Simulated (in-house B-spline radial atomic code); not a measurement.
## Ionising the thorium ion Th⁷⁺ with different functionals

Computed with a radial B-spline atomic code at the basis-set limit: four-component Dirac-Coulomb Hamiltonian, Fermi nucleus of rms radius 5.7848 fm, spin-restricted, spherical fractional occupations for the functionals, and exact exchange of hybrids averaged over the configuration. The ionisation energy is the difference of two self-consistent energies, [Xe] 4f14 5d10 6s2 6p3 → [Xe] 4f14 5d10 6s2 6p2, without Breit or QED terms; ε is the level of the shell that loses the electron (mean over j). The electron is taken from both j subshells in proportion to 2j + 1, so the result is a j average, not the step between ground levels.

```json
{"method": "B97-1", "rung": "global hybrid", "ΔSCF (eV)": "99.56", "-ε(6p) (eV)": "94.45"}
{"method": "PBE0", "rung": "global hybrid", "ΔSCF (eV)": "?", "-ε(6p) (eV)": "?"}
{"method": "HSE06", "rung": "range-separated hybrid", "ΔSCF (eV)": "99.62", "-ε(6p) (eV)": "94.35"}
{"method": "wB97X", "rung": "range-separated hybrid", "ΔSCF (eV)": "?", "-ε(6p) (eV)": "?"}
```

(1) What does PBE0 give?

(2) What does wB97X give?

(3) Among the functionals, which spreads more, the ΔSCF values or the orbital energies?

(4) How do they compare with the NIST value?

Answers

(1) ΔSCF 99.65 eV, and -ε(6p) = 94.82 eV.

(2) ΔSCF 99.48 eV, and -ε(6p) = 97.26 eV.

(3) The orbital energies: ΔSCF values span about 0.16 eV and the orbital energies 2.91 eV; here energy differences depend much less on the functional than eigenvalues do.

(4) NIST lists 95 eV ± 2.1 (tabulated theory, ground level to ground level). Errors run from +4.48 to +4.65 eV. The correlated functionals all miss on the same side by more than they spread, so the cause is common to them (Breit-QED terms, spin polarisation, the choice among j levels, multiplet and fine-structure energies, or a listed next ion that isn't the cheapest removal here) and closeness doesn't rank the functionals.

Timing: 4 timed runs behind this took 2.1 to 8.3 s of wall time each, on one thread (processor not recorded).
